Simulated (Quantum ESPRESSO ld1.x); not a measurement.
The numbers below are computed, except where a source is named.
Species: the mendelevium ion Md2+. Configuration: [Rn] 5f12.75 6f0.25 (fractional occupations, a model configuration). Level of theory: non-relativistic Kohn-Sham, LDA (Slater exchange, Perdew-Zunger correlation), spin-polarised, spherical densities, point nucleus; open shells are filled with parallel spins first; relativity is left out, which matters for an element this heavy (ld1.x of Quantum ESPRESSO 7.5). Some entries of the table are withheld. Estimate them.

orbital  occ.  eigenvalue (hartree)  r(max) (bohr)  <r^2> (bohr^2)
1s down     1              -4479.44       0.009943       0.0002992
1s up       1              -4479.44       0.009943       0.0002992
2s up       1              -792.088        0.05365        0.004561
2s down     1              -792.087        0.05365        0.004561
2p up       3              -768.986        0.04146        0.003339
2p down     3              -768.985        0.04146        0.003339
3s up       1              -205.945         0.1442         0.02709
3s down     1              -205.936         0.1442         0.02709
3p up       3              -194.363         0.1348         0.02459
3p down     3              -194.355         0.1348         0.02459
3d up       5              -172.650         0.1046         0.01843
3d down     5              -172.643         0.1046         0.01843
4s up       1              -54.6327         0.3107          0.1179
4s down     1              -54.6276         0.3107          0.1179
4p up       3              -49.1025         0.3065          0.1171
4p down     3              -49.0972         0.3065          0.1171
4d up       5              -38.7208         0.2927          0.1135
4d down     5              -38.7150         0.2927          0.1135
4f up       7              -24.1777         0.2434          0.1010
4f down     7              -24.1699         0.2434          0.1009
5s up       1              -12.2795         0.6227          0.4748
5s down     1              -12.2523         0.6225          0.4746
5p up       3              -10.0076         0.6369          0.5099
5p down     3              -9.97992         0.6367          0.5097
5d up       5              -5.95901         0.6708          0.6106
5d down     5              -5.93059         0.6706          0.6105
6s up       1              -2.04528          1.341             (1)
6s down     1              -2.03023          1.343             (2)
6p up       3              -1.42558          1.470           3.159
6p down     3              -1.41373          1.473           3.179
5f up       7                   (3)         0.7736           1.169
5f down  5.75                   (4)         0.7737           1.179
6f up    0.25              -0.18843          6.074             (5)
6f down     0              -0.17915          6.111             (6)

Answer. 
(1) 6s up <r^2> (bohr^2): 2.476
(2) 6s down <r^2> (bohr^2): 2.489
(3) 5f up eigenvalue (hartree): -1.15328
(4) 5f down eigenvalue (hartree): -1.12713
(5) 6f up <r^2> (bohr^2): 50.21
(6) 6f down <r^2> (bohr^2): 52.07

The run behind this took 0.75 s on one thread (processor not recorded).
